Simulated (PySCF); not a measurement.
A series of trigonal planar complexes of Mn(II)

All values are computed with PySCF: state-averaged CASSCF of the d shell with SC-NEVPT2, spin-free X2C, triple-zeta basis on the metal and double-zeta on the ligands, mean-field spin-orbit coupling; model geometries with bond lengths from ionic radii.

| complex | point group | M–L / Å | L–M–L / ° | solvent |
| --- | --- | --- | --- | --- |
| [MnF3]- | D3h | 1.95 | 120 | water |
| [MnI3]- | D3h | 2.71 | 120 | water |
| [Mn(NH3)3]2+ | C1 | 2.08 | 120 | none |
| [Mn(CN)3]- | D3h | 1.89 | 120 | water |

Q: What are the ground states and moments?

A: 
```
     complex  shell  ground state (NEVPT2)  total orbital splitting (CASSCF fit) / cm⁻¹  μeff(300 K) / μB
     [MnF3]-     d5                   6A1'                                         9113              5.92
     [MnI3]-     d5                   6A1'                                         3675              5.92
[Mn(NH3)3]2+     d5                6S-like                                         6733              5.92
  [Mn(CN)3]-     d5                   6A1'                                         7438              5.92
```

The trigonal planar shape is imposed. Real complexes may take another, with another ground state.

Run times: 4 timed runs behind this (inputs of 4 to 13 atoms) took 6.2 to 52 s of wall time each, on one thread of Arm Neoverse V2 or Intel Xeon Platinum 8259CL. The hosts were shared with other jobs, which can slow a run.
